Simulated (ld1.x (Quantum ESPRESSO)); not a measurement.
**Transferability test, TM potential for plutonium (Pu)**

```
Element                 : Pu
Generator               : ld1.x (Quantum ESPRESSO) 7.5
Type                    : norm-conserving Troullier–Martins (Kleinman–Bylander form)
Functional              : PW91
Relativity              : scalar-relativistic
Frozen core             : [Xe] 4f14 5d10
Valence charge          : 16
Reference configuration : 5f6 6s2 6p6 6d0 7s1 7p0 (charge +1)
Partial waves           : 6p (bound): rc 2.30 bohr; 6d (bound, empty): rc 4.20 bohr; 5f (bound): rc 1.35 bohr; 6s (bound): rc 1.30 bohr
Local potential         : the s channel
Core correction         : Bessel-smoothed model core inside 0.95 bohr
```

Occupied shells without a wave of their own: 7s. They enter only through the test configuration that unscreens the potential, and ld1.x also counts them in the model core charge.

Energies are relative to the spin-unpolarised reference configuration 5f6 6s2 6p6 6d0 7s1 7p0; without spin polarisation the order of configurations can differ from experiment.

ld1.x takes every shell without a wave as core, so the model core holds the 7s electrons as well and exchange and correlation see them twice. This cancels in the reference configuration, but the file is broken for other ones, and its errors say nothing about a proper core correction.

```tsv
valence configuration	charge	ΔE all-electron (eV)	error AE − PS (meV)
5f6 6s2 6p6 6d0 7s2 7p0	0	-6.368	-7.4
5f6 6s2 6p6 6d0 7s0 7p0	+2	11.762	-182
5f5 6s2 6p6 6d0 7s0 7p0	+3	33.498	-285
5f6 6s2 6p5 6d0 7s2 7p0	+1	20.565	+36
5f6 6s1 6p6 6d0 7s2 7p0	+1	47.778	+46
5f6 6s2 6p6 6d0 7s0 7p1	+1	3.923	-93
5f6 6s2 6p6 6d1 7s0 7p0	+1	2.179	-102
```

Levels in the configuration 5f6 6s2 6p5 6d0 7s2 7p0:

```json
{"level": "5f", "all-electron (eV)": "-11.687", "pseudo (eV)": "-11.549"}
{"level": "6s", "all-electron (eV)": "-58.922", "pseudo (eV)": "-58.823"}
{"level": "6p", "all-electron (eV)": "-31.809", "pseudo (eV)": "-31.727"}
{"level": "7s", "all-electron (eV)": "-10.282", "pseudo (eV)": "-10.260"}
```

Run time: the calculation behind this took 6.5 s (wall time) on one thread (processor not recorded).
